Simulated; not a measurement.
`CO[SiH2]CCl` → `CO[SiH2]Cl` + `[CH2]` (triplet) at 298.15 K and 1 bar (formal loss of a carbene).

Calculated with an electronic-structure code (gas phase, PBE0-D4/def2-TZVP geometries, no zero-point term in ΔE). CCSD(T)/CBS is the MP2 limit (def2-TZVPP, def2-QZVPP) plus CCSD(T) − MP2 in def2-TZVPP, frozen cores. This one scheme is used for every species. Triplets are unrestricted, without spin–orbit coupling. One conformer a species, not always the lowest.

```tsv
species	CCSD(T)/CBS energy (Eh)	H − E (kJ/mol)	S (J/(mol·K))
`CO[SiH2]CCl`	-904.37933	254.2	366.0
`CO[SiH2]Cl`	-865.17164	180.0	329.9
`[CH2]` (triplet)	-39.09499	55.4	195.3
```

H − E and S are ideal-gas, rigid-rotor, harmonic terms from PBE0-D4/def2-TZVP, for one conformer and one mirror image of each species, with the whole ground term of open shells counted as degenerate. 1 Eh = 2625.50 kJ/mol, R = 8.31446 J/(mol·K).

Problem. By hand: ΔE, ΔH, ΔS and ΔG.

Solution. ΔE = (-865.17164) + (-39.09499) − (-904.37933) = 0.11270 Eh = 295.9 kJ/mol. Δ(H − E) = 180.0 + 55.4 − 254.2 = -18.8, so ΔH = 277.1 kJ/mol. ΔS = 329.9 + 195.3 − 366.0 = 159.2 J/(mol·K). ΔG = 277.1 − 298.15 × (159.2)/1000 = 229.6 kJ/mol.

Problem. By hand: the equilibrium constant, and the temperature at which ΔG would vanish if ΔH and ΔS stayed fixed.

Solution. log₁₀ K = −ΔG/(RT ln 10) = -40.2. ΔG = 0 at ΔH/ΔS = 1741 K.

The number of gas molecules changes by +1, which sets the sign of ΔS. A doubt of 5 kJ/mol in ΔE shifts log₁₀ K by 0.9 here. Other conformers and mirror images would add mixing entropy, several J/(mol·K) or more a flexible species. A triplet takes part, so the spin changes. These are equilibria of isolated gas molecules and say nothing of rates. Largest T1 diagnostic: 0.011 (customary marks: 0.02 for closed shells, 0.045 for open ones).

Wall-clock times of runs on species here (3 to 12 atoms): PBE0-D4/def2-TZVPP single point (3 runs), 0.5 to 5.5 s each; MP2/def2-QZVPP single point (2 runs), 20 to 24 s each; PBE0-D4/def2-TZVP relaxation (3 runs), 2.4 to 55 s each; PBE0-D4/def2-TZVP vibrational analysis (3 runs), 1.9 s to 2.7 min each. They ran on 2 to 4 threads of AMD EPYC 7R13 or Arm Neoverse V2 (where recorded). Some hosts were shared, and the program was a development build.
